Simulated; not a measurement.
All-electron atom: the dubnium ion Db6+ in [Hg] 5f13 6p5 6d1 (not the ground configuration).

Method: non-relativistic Kohn-Sham, SOGGA, spin-unpolarised, spherical densities, point nucleus; relativity is left out, which matters for an element this heavy; computed with a radial shooting solver on a logarithmic mesh with Libxc functionals.

Energy parts (Ry):
total: -70228.5840
kinetic: 70216.5753
electron-nucleus: -166084.0159
Hartree: 26702.1640
exchange-correlation: -1063.3073

Orbitals (lengths in bohr, moments of r in powers of bohr; r(max) is where P^2 peaks; r(90%) holds 90 % of the orbital's charge):
orbital  occ.  eigenvalue (Ry)    r(max)       <r^4>  r(90%)      <r>
1s          2        -9719.126  0.009560   1.924e-07  0.0256  0.01439
2s          2        -1736.154   0.05154  0.00002945  0.0917  0.05993
2p          6        -1687.513   0.03981  0.00001811  0.0812  0.05045
3s          2        -461.0115    0.1382   0.0009089   0.215   0.1477
3p          6        -436.4736    0.1291   0.0007775   0.207   0.1396
3d         10        -390.5625    0.1000   0.0004823   0.185   0.1203
4s          2        -128.6361    0.2962     0.01595   0.437   0.3080
4p          6        -116.7684    0.2918     0.01594   0.438   0.3054
4d         10        -94.48315    0.2778     0.01544   0.436   0.2974
4f         14        -63.18045    0.2297     0.01318   0.421   0.2769
5s          2        -33.36207    0.5879      0.2434   0.860   0.6126
5p          6        -28.36070    0.5994      0.2801   0.892   0.6307
5d         10        -19.36969    0.6257      0.3955   0.976   0.6765
6s          2         -9.01046     1.217       4.942    1.83    1.304
5f         13         -8.27732    0.6928       1.059    1.25   0.8218
6p          5         -7.43351     1.301       6.894    1.99    1.411
6d          1         -4.93625     1.541       15.66    2.46    1.715
7s          0         -3.77984     2.517       74.62    3.60    2.598
7p          0         -3.25964     2.755       107.1    3.94    2.839
6f          0         -2.65803     2.333       83.88    3.75    2.600
7d          0         -2.42789     3.357       234.3    4.80    3.435

The highest occupied level is 6d at -67.161 eV. The density falls to 0.001 e/bohr^3 at r = 3.03 bohr.

Run time: the run behind this took 0.12 s of wall time on one thread (processor not recorded).
